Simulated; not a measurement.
Mulliken charges of C₂HBClF (`FC1=C(Cl)B1`) from B3LYP/def2-TZVPP (PBE0-D4/def2-TZVP geometry).

```tsv
atom	x (Å)	y (Å)	z (Å)	charge (e)
F1	1.291	-1.579	0.457	-0.165
C2	0.543	-0.527	0.261	0.343
C3	-0.452	-0.105	-0.525	0.048
Cl4	-1.454	-0.571	-1.795	-0.037
B5	0.062	0.837	0.503	-0.255
H6	0.051	1.882	1.052	0.065
```

Problem. By hand: the dipole of these point charges (1 e Å = 4.8032 D).

Solution. Σ q r = (-0.007, 0.005, -0.005) e Å, of length 0.010 e Å = 0.05 D.

Problem. How does the dipole of the full density compare? (An estimate is asked.)

Solution. The calculation gave: (-0.031, 0.092, 0.018) e Å, 0.47 D; the point charges give 0.11 times that, at 53° from its direction.

Point charges leave out the atoms' own dipoles, such as those of lone pairs, and Mulliken's split depends on the basis, so the two needn't agree.

B3LYP here is the variant with VWN-RPA as its local correlation; programs differ in this.

Wall-clock times of runs on this molecule (6 atoms): PBE0-D4/def2-TZVPP single point, 2.7 s; PBE0-D4/def2-TZVP relaxation, 24 s; PBE0-D4/def2-TZVP vibrational analysis, 90 s. They ran on 2 threads of Arm Neoverse V1. The hosts were shared, so the times are rough. The program was a development build.
